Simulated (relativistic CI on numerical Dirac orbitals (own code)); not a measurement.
# Calculated levels, Th¹¹⁺

These numbers are calculated, not measured: Dirac-Coulomb-Breit CI, orbitals from a KLI potential per configuration, a model potential for QED, unscaled Slater integrals (own radial code, finite nucleus).

Configuration list (outside the closed core [Xe] 4f14): 5d¹⁰6s, 5d¹⁰6p, 5d¹⁰6d, 5d¹⁰5f, 5d⁹6s², 5d⁹6s5f, 5d¹⁰6f, 5d¹⁰6g, 5d¹⁰7s, 5d⁹6s6p, 5d¹⁰7p, 5d⁹6s5g. Double excitations out of closed p, d and f shells are left out; levels of such configurations are missing from the list, as are those of other unlisted configurations, and high levels can miss mixing partners.

The lowest level is 5d¹⁰6s ²S1/2, with 100 % of that term; Hund's rules for 5d¹⁰6s give ²S with J = 1/2, in agreement.

| No. | Configuration | Term | J | E (eV) | % | Next component (%) | jj configuration (%) |
| --- | --- | --- | --- | --- | --- | --- | --- |
| 1 | 5d¹⁰6s | ²S | 1/2 | 0.000 | 100 |  | 6s (100) |
| 2 | 5d¹⁰6p | ²P° | 1/2 | 19.657 | 99 | 1 5d⁹6s5f ²P° | 6p1/2 (99) |
| 3 | 5d¹⁰6p | ²P° | 3/2 | 31.496 | 99 | 1 5d⁹6s5f ²P° | 6p3/2 (99) |
| 4 | 5d¹⁰5f | ²F° | 5/2 | 36.547 | 100 |  | 5f5/2 (100) |
| 5 | 5d¹⁰5f | ²F° | 7/2 | 37.271 | 100 |  | 5f7/2 (100) |
| 6 | 5d⁹6s² | ²D | 5/2 | 59.436 | 97 | 3 5d¹⁰6d ²D | 5d5/2^5 (97) |
| 7 | 5d¹⁰6d | ²D | 3/2 | 61.155 | 99 | 1 5d⁹6s² ²D | 6d3/2 (99) |
| 8 | 5d¹⁰6d | ²D | 5/2 | 63.207 | 97 | 3 5d⁹6s² ²D | 6d5/2 (97) |
| 9 | 5d⁹6s² | ²D | 3/2 | 66.645 | 99 | 1 5d¹⁰6d ²D | 5d3/2^3 5d5/2^6 (99) |
| 10 | 5d⁹6s6p | ⁴P° | 5/2 | 75.787 | 45 | 28 ⁴D° | 5d5/2^5 6s 6p1/2 (98) |
| 11 | 5d¹⁰7s | ²S | 1/2 | 77.534 | 100 |  | 7s (100) |
| 12 | 5d⁹6s6p | ⁴F° | 7/2 | 77.780 | 47 | 29 ²F° | 5d5/2^5 6s 6p1/2 (95) |
| 13 | 5d⁹6s6p | ²F° | 5/2 | 77.847 | 45 | 23 ⁴F° | 5d5/2^5 6s 6p1/2 (93) |
| 14 | 5d⁹6s6p | ²P° | 3/2 | 78.406 | 26 | 25 ⁴D° | 5d5/2^5 6s 6p1/2 (94) |
| 15 | 5d⁹6s6p | ⁴F° | 3/2 | 83.049 | 73 | 15 ²D° | 5d3/2^3 5d5/2^6 6s 6p1/2 (97) |
| 16 | 5d⁹6s6p | ²F° | 5/2 | 85.114 | 39 | 37 ⁴F° | 5d3/2^3 5d5/2^6 6s 6p1/2 (92) |
| 17 | 5d⁹6s6p | ²P° | 3/2 | 85.238 | 30 | 26 ⁴P° | 5d3/2^3 5d5/2^6 6s 6p1/2 (89) |
| 18 | 5d⁹6s6p | ⁴D° | 1/2 | 85.562 | 60 | 21 ²P° | 5d3/2^3 5d5/2^6 6s 6p1/2 (88) |
| 19 | 5d¹⁰7p | ²P° | 1/2 | 86.336 | 94 | 2 5d⁹6s6p ⁴D° | 7p1/2 (94) |
| 20 | 5d⁹6s6p | ⁴F° | 9/2 | 87.762 | 99 | 1 5d⁹6s5f ⁴F° | 5d5/2^5 6s 6p3/2 (99) |
| 21 | 5d⁹6s6p | ²P° | 3/2 | 89.266 | 35 | 32 ²D° | 5d5/2^5 6s 6p3/2 (90) |
| 22 | 5d⁹6s6p | ²D° | 5/2 | 89.274 | 45 | 25 ⁴D° | 5d5/2^5 6s 6p3/2 (96) |
| 23 | 5d⁹6s6p | ⁴D° | 7/2 | 89.374 | 64 | 25 ²F° | 5d5/2^5 6s 6p3/2 (99) |
| 24 | 5d⁹6s6p | ²P° | 1/2 | 89.448 | 69 | 16 5d⁹6s5f ⁴P° | 5d5/2^5 6s 6p3/2 (77) |
| 25 | 5d⁹6s5f | ⁴P° | 1/2 | 90.017 | 78 | 14 5d⁹6s6p ²P° | 5d5/2^5 6s 5f5/2 (80) |
| 26 | 5d⁹6s5f | ⁴P° | 3/2 | 90.825 | 78 | 9 ⁴D° | 5d5/2^5 6s 5f5/2 (72) |
| 27 | 5d¹⁰7p | ²P° | 3/2 | 91.266 | 90 | 4 5d⁹6s5f ⁴P° | 7p3/2 (90) |
| 28 | 5d⁹6s5f | ⁴P° | 5/2 | 92.250 | 64 | 27 ⁴D° | 5d5/2^5 6s 5f7/2 (53) |
| 29 | 5d⁹6s5f | ²P° | 1/2 | 92.580 | 78 | 18 ⁴D° | 5d5/2^5 6s 5f5/2 (91) |
| 30 | 5d⁹6s5f | ⁴H° | 13/2 | 92.749 | 100 |  | 5d5/2^5 6s 5f7/2 (100) |
| 31 | 5d⁹6s5f | ⁴H° | 11/2 | 92.952 | 76 | 21 ²H° | 5d5/2^5 6s 5f5/2 (72) |
| 32 | 5d⁹6s5f | ⁴H° | 9/2 | 93.431 | 52 | 41 ²H° | 5d5/2^5 6s 5f5/2 (97) |
| 33 | 5d⁹6s6p | ²P° | 3/2 | 93.470 | 54 | 13 5d⁹6s5f ²P° | 5d5/2^5 6s 6p3/2 (68) |
| 34 | 5d⁹6s6p | ²F° | 7/2 | 93.546 | 71 | 14 ⁴F° | 5d5/2^5 6s 6p3/2 (78) |
| 35 | 5d⁹6s5f | ⁴F° | 7/2 | 94.024 | 45 | 32 ⁴D° | 5d5/2^5 6s 5f5/2 (65) |
| 36 | 5d⁹6s5f | ⁴F° | 3/2 | 94.069 | 23 | 23 ⁴D° | 5d5/2^5 6s 5f5/2 (79) |
| 37 | 5d⁹6s5f | ⁴F° | 5/2 | 94.134 | 46 | 27 ²D° | 5d5/2^5 6s 5f5/2 (63) |
| 38 | 5d⁹6s5f | ²D° | 3/2 | 94.522 | 43 | 24 ²P° | 5d5/2^5 6s 5f7/2 (76) |
| 39 | 5d⁹6s5f | ⁴F° | 9/2 | 94.603 | 65 | 26 ⁴G° | 5d5/2^5 6s 5f7/2 (55) |
| 40 | 5d⁹6s6p | ⁴P° | 1/2 | 94.683 | 68 | 20 ⁴D° | 5d3/2^3 5d5/2^6 6s 6p3/2 (96) |
| 41 | 5d⁹6s6p | ²D° | 5/2 | 94.796 | 68 | 14 ²F° | 5d5/2^5 6s 6p3/2 (84) |
| 42 | 5d⁹6s5f | ²H° | 11/2 | 94.979 | 97 | 2 ⁴H° | 5d5/2^5 6s 5f7/2 (73) |
| 43 | 5d⁹6s5f | ²G° | 7/2 | 95.058 | 36 | 31 ⁴H° | 5d5/2^5 6s 5f5/2 (80) |
| 44 | 5d¹⁰6f | ²F° | 5/2 | 95.463 | 92 | 3 5d⁹6s5f ²F° | 6f5/2 (92) |
| 45 | 5d⁹6s5f | ²G° | 9/2 | 95.476 | 41 | 20 ⁴G° | 5d5/2^5 6s 5f7/2 (58) |
| 46 | 5d⁹6s5f | ⁴G° | 11/2 | 95.676 | 80 | 20 ²H° | 5d5/2^5 6s 5f7/2 (100) |
| 47 | 5d¹⁰6f | ²F° | 7/2 | 95.726 | 68 | 18 5d⁹6s6p ²F° | 6f7/2 (68) |
| 48 | 5d⁹6s5f | ²F° | 5/2 | 95.764 | 38 | 28 ²D° | 5d5/2^5 6s 5f5/2 (75) |
| 49 | 5d⁹6s6p | ⁴D° | 3/2 | 95.856 | 47 | 24 ⁴P° | 5d3/2^3 5d5/2^6 6s 6p3/2 (93) |
| 50 | 5d⁹6s5f | ²F° | 7/2 | 96.063 | 23 | 21 5d⁹6s6p ²F° | 5d5/2^5 6s 5f7/2 (50) |
| 51 | 5d⁹6s6p | ²F° | 7/2 | 96.306 | 23 | 21 5d¹⁰6f ²F° | 5d5/2^5 6s 5f7/2 (43) |
| 52 | 5d⁹6s6p | ⁴D° | 5/2 | 96.431 | 34 | 29 ²D° | 5d3/2^3 5d5/2^6 6s 6p3/2 (95) |
| 53 | 5d⁹6s5f | ²D° | 5/2 | 97.217 | 37 | 34 ²F° | 5d5/2^5 6s 5f7/2 (87) |
| 54 | 5d⁹6s5f | ⁴D° | 1/2 | 97.261 | 78 | 17 ²P° | 5d3/2^3 5d5/2^6 6s 5f5/2 (48) |
| 55 | 5d⁹6s5f | ²G° | 9/2 | 97.306 | 67 | 25 ²H° | 5d5/2^5 6s 5f7/2 (82) |
| 56 | 5d⁹6s5f | ²F° | 7/2 | 97.319 | 67 | 21 ²G° | 5d5/2^5 6s 5f7/2 (55) |
| 57 | 5d⁹6s5f | ⁴D° | 3/2 | 97.919 | 48 | 34 ²D° | 5d3/2^3 5d5/2^6 6s 5f5/2 (39) |
| 58 | 5d⁹6s5f | ⁴H° | 7/2 | 99.822 | 65 | 24 ²G° | 5d3/2^3 5d5/2^6 6s 5f5/2 (89) |
| 59 | 5d⁹6s5f | ²D° | 5/2 | 99.988 | 42 | 29 ⁴P° | 5d3/2^3 5d5/2^6 6s 5f7/2 (78) |
| 60 | 5d⁹6s6p | ²P° | 1/2 | 100.405 | 84 | 15 ⁴D° | 5d3/2^3 5d5/2^6 6s 6p3/2 (96) |
| 61 | 5d⁹6s5f | ⁴H° | 9/2 | 100.491 | 41 | 35 ²H° | 5d3/2^3 5d5/2^6 6s 5f5/2 (73) |
| 62 | 5d⁹6s5f | ²D° | 3/2 | 100.734 | 50 | 27 ⁴F° | 5d3/2^3 5d5/2^6 6s 5f5/2 (74) |
| 63 | 5d⁹6s6p | ²F° | 5/2 | 100.911 | 69 | 17 ²D° | 5d3/2^3 5d5/2^6 6s 6p3/2 (89) |
| 64 | 5d⁹6s5f | ²D° | 3/2 | 101.378 | 33 | 24 ⁴F° | 5d3/2^3 5d5/2^6 6s 5f7/2 (48) |
| 65 | 5d⁹6s5f | ⁴F° | 5/2 | 101.403 | 41 | 16 ⁴G° | 5d3/2^3 5d5/2^6 6s 5f5/2 (68) |
| 66 | 5d⁹6s5f | ²H° | 11/2 | 101.577 | 61 | 22 ⁴H° | 5d3/2^3 5d5/2^6 6s 5f7/2 (98) |
| 67 | 5d⁹6s6p | ²D° | 3/2 | 102.155 | 61 | 13 5d⁹6s5f ²D° | 5d3/2^3 5d5/2^6 6s 6p3/2 (70) |
| 68 | 5d⁹6s5f | ⁴G° | 7/2 | 102.259 | 37 | 29 ⁴F° | 5d3/2^3 5d5/2^6 6s 5f7/2 (79) |
| 69 | 5d⁹6s5f | ²H° | 9/2 | 102.347 | 60 | 22 ²G° | 5d3/2^3 5d5/2^6 6s 5f7/2 (75) |
| 70 | 5d⁹6s5f | ⁴G° | 5/2 | 102.689 | 49 | 43 ²F° | 5d3/2^3 5d5/2^6 6s 5f5/2 (85) |

Energies count from the lowest computed level; ° marks odd parity. Filled j subshells are mostly left out of the jj labels.

The mean weight of the leading LS term, summed over parents, in these 70 levels is 63 %, and that of the leading jj configuration (from the same eigenvectors) 82 %, so jj coupling describes them better and the LS labels are nominal.

At this charge transitions that keep the count of f electrons are usually good to a few per cent. Levels and lines within the n = 5 or 6 shells can be off by up to 10 % or somewhat more, and those that change n by about 2 %, since core polarisation is missing. Levels that differ in their count of f electrons can be misplaced by several ten thousand cm⁻¹, since the correlation energy of f electrons is missing or only estimated; rates across such gaps can be off by orders of magnitude.

LS names give the leading component of a level, which can be under half, so a name can repeat, a term be missing and a line seem to break the LS rules.

Cost: the run behind this needed 1.2 s on one thread of Arm Neoverse V1. The host was shared, so the time is rough.
